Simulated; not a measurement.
The numbers below are computed, except where a source is named.
Db72+, configuration [Ar] 3d10 4s2 4p3 (the NIST ground configuration). Level of theory: Dirac Kohn-Sham, PBE, spin-unpolarised, spherical densities, point nucleus; open shells fill j = l - 1/2 first (a radial shooting solver on a logarithmic mesh with Libxc functionals).

Normalised radial functions P(r) = r R(r) (large component), r in bohr:

r,4p1/2
0.001227,0.1602
0.001384,0.1761
0.00156,0.1938
0.001745,0.2122
0.001967,0.2342
0.002218,0.2587
0.002501,0.2862
0.002797,0.3147
0.003154,0.3487
0.003556,0.3865
0.004009,0.4286
0.004485,0.4719
0.005056,0.5227
0.005701,0.5783
0.006428,0.6384
0.007247,0.7026
0.008106,0.7655
0.00914,0.8347
0.01031,0.9041
0.01162,0.9706
0.013,1.0268
0.01465,1.0762
0.01652,1.1084
0.01863,1.1164
0.02083,1.0947
0.02349,1.0324
0.02649,0.9213
0.02986,0.7546
0.0334,0.5453
0.03766,0.2645
0.04246,-0.0672
0.04788,-0.4330
0.05355,-0.7810
0.06038,-1.1254
0.06808,-1.3951
0.07676,-1.5402
0.08654,-1.5144
0.0968,-1.3077
0.1091,-0.8838
0.1231,-0.2771
0.1387,0.4477
0.1552,1.1442
0.175,1.8032
0.1973,2.2661
0.2224,2.4596
0.2488,2.3821
0.2805,2.0662
0.3163,1.6036
0.3566,1.1092
0.3989,0.7038
0.4497,0.3799
0.5071,0.1770
0.5717,0.0701
0.6395,0.0251
0.721,0.0069
0.8129,0.0015

4p1/2: eigenvalue -6161.9 eV, 2 radial nodes at r = 0.0415, 0.129 bohr, <r> = 0.228 bohr, 90 % of the charge inside 0.329 bohr.

The calculation behind this took 0.09 s of wall time on one thread (processor not recorded).
